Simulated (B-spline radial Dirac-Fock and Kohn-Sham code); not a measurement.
# Relativistic shifts of the levels of Bk²⁶⁺

System: the Bk²⁶⁺ ion, configuration 1s2 2s2 2p6 3s2 3p6 3d10 4s2 4p6 4d10 4f14 5s2 5p6 5d3.

Both columns are ΔSCF binding energies of the configuration average from a B-spline atomic structure program: non-relativistic Hartree-Fock with a point nucleus, and Dirac-Fock with a finite nucleus and the Coulomb interaction alone, averaged over the two j levels with weights 2j+1.

```csv
shell,Hartree-Fock (eV),Dirac-Fock (eV),shift (eV),shift (%)
1s,113463.3,133145.7,+19682.35,+17.35
2s,20608.0,26100.0,+5492.04,+26.65
2p,19969.6,21875.7,+1906.09,+9.54
3s,5847.1,7278.4,+1431.29,+24.48
3p,5532.8,6087.2,+554.40,+10.02
3d,4951.9,4925.2,-26.66,-0.54
4s,2033.6,2438.9,+405.29,+19.93
4p,1884.1,2037.4,+153.29,+8.14
4d,1606.3,1598.5,-7.80,-0.49
4f,1221.3,1177.3,-44.03,-3.60
5s,910.1,1031.8,+121.73,+13.38
5p,840.5,885.3,+44.87,+5.34
5d,726.5,724.3,-2.21,-0.30
```

Relativity binds 1s, 2s, 2p, 3s, 3p, 4s, 4p, 5s, 5p more strongly, among those listed most of all 2s in relative terms, and 3d, 4d, 4f, 5d more weakly, because the contracted s and p shells screen the nucleus better.

Values without a named source are computed, but for edge energies of neutral atoms, which are taken from tables.
